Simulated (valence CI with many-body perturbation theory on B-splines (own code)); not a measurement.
# Valence orbitals of Rg LXI

Method: valence CI with perturbative core correlation (CI+MBPT): five valence electrons over a frozen Dirac-Fock core [Kr] 4d10, radial functions for each j: 7 s, 7 p, 7 d, 7 f, 4 g, 2 h, with the one-electron correlation potential Σ1, the two-electron term Σ2, the three-electron term Σ3, Breit, model QED; selected CI, second order for the rest, scaled by the run's own slope (own B-spline code, finite nucleus).

The last digits are not significant, and no measured levels were compared; by estimate large intervals hold to a few tenths of a per cent, small ones and those within an open d or f shell to about a per cent. Among the levels kept, up to 450 cm⁻¹ of a level comes from second order outside the variational space, and about a tenth of that is noise between levels of different J, which matters for small intervals. Only levels of the ground parity were solved; by the run's estimate the other parity begins above the list, which can be wrong where configurations are misplaced. The start configuration was taken from a lighter ion of the sequence.

These are the spectroscopic orbitals of the CI (the correlating ones are not listed), shaped by the core and the other valence electrons. h is the expectation value of the core's Dirac-Fock operator, without the valence repulsion; Σ1 is computed up to l = 3 at one energy for each symmetry, that of its lowest orbital but kept below the first core excitation, so for empty shells it is not the orbital's own correlation shift; Breit and QED include the response of the core.

| Orbital | h (hartree) | Σ1 (cm⁻¹) | Breit (cm⁻¹) | QED (cm⁻¹) | ⟨r⟩ (bohr) |
| --- | --- | --- | --- | --- | --- |
| 5s1/2 | -126.32 | -23146 | 30121 | 20852 | 0.4002 |
| 6s1/2 | -81.162 | -8093 | 14886 | 10586 | 0.6243 |
| 7s1/2 | -56.652 | -4076 | 8483 | 6199 | 0.8954 |
| 5p1/2 | -122.18 | -23317 | 45188 | 4493 | 0.4012 |
| 6p1/2 | -78.966 | -8481 | 23376 | 2376 | 0.6273 |
| 7p1/2 | -55.336 | -4300 | 13161 | 1398 | 0.9032 |
| 5p3/2 | -109.52 | -15228 | 18578 | 4555 | 0.4512 |
| 6p3/2 | -72.352 | -6496 | 10136 | 2524 | 0.6868 |
| 7p3/2 | -51.426 | -3489 | 7174 | 1522 | 0.9736 |
| 5d3/2 | -103.41 | -16938 | 16578 | -665 | 0.4494 |
| 6d3/2 | -69.012 | -7277 | 9318 | -344 | 0.6919 |
| 7d3/2 | -49.406 | -3935 | 5673 | -200 | 0.9859 |
| 5d5/2 | -101.11 | -15473 | 11139 | 152 | 0.4610 |
| 6d5/2 | -67.774 | -6726 | 6203 | 110 | 0.7056 |
| 7d5/2 | -48.658 | -3649 | 3867 | 75.0 | 1.002 |
| 4f5/2 | -155.51 | -33547 | 16044 | -3152 | 0.2274 |
| 5f5/2 | -94.247 | -17641 | 7241 | -1080 | 0.4443 |
| 4f7/2 | -153.83 | -31582 | 6787 | -1968 | 0.2314 |
| 5f7/2 | -93.535 | -16781 | 3393 | -623 | 0.4486 |
| 5g7/2 | -87.499 |  | 614 | -479 | 0.4167 |
| 5g9/2 | -87.255 |  | -874 | -288 | 0.4188 |

Among the shells of the start configuration 4f5, Σ1 is largest in size for 4f5/2, where it is 0.098 % of h.

Lowest root of each symmetry, sizes in configuration state functions:

| J | Parity | Roots | Reference | Variational | Second order | Change by selected CI (cm⁻¹) | Change by second order (cm⁻¹) |
| --- | --- | --- | --- | --- | --- | --- | --- |
| 1/2 | odd | 3 | 47 | 24529 | 13840 | -12205 | -5 |
| 3/2 | odd | 6 | 88 | 23615 | 48333 | -11895 | -76 |
| 5/2 | odd | 9 | 114 | 23498 | 73241 | -12798 | -80 |
| 7/2 | odd | 9 | 125 | 22594 | 88007 | -11314 | -214 |
| 9/2 | odd | 8 | 121 | 22642 | 90534 | -11947 | -282 |
| 11/2 | odd | 8 | 106 | 22630 | 83410 | -11949 | -248 |
| 13/2 | odd | 6 | 81 | 22718 | 69142 | -11716 | -213 |
| 15/2 | odd | 5 | 59 | 22828 | 51224 | -11110 | -121 |
| 17/2 | odd | 3 | 36 | 22580 | 32923 | -10147 | -50 |
| 19/2 | odd | 2 | 20 | 23002 | 15731 | -10255 | -22 |
| 21/2 | odd | 2 | 9 | 19156 | 5885 | -9991 | -4 |

The calculation behind this took 6.4 min of wall time on one thread of Intel Xeon at 2.3 GHz. The host was shared with other jobs, which can slow a run.
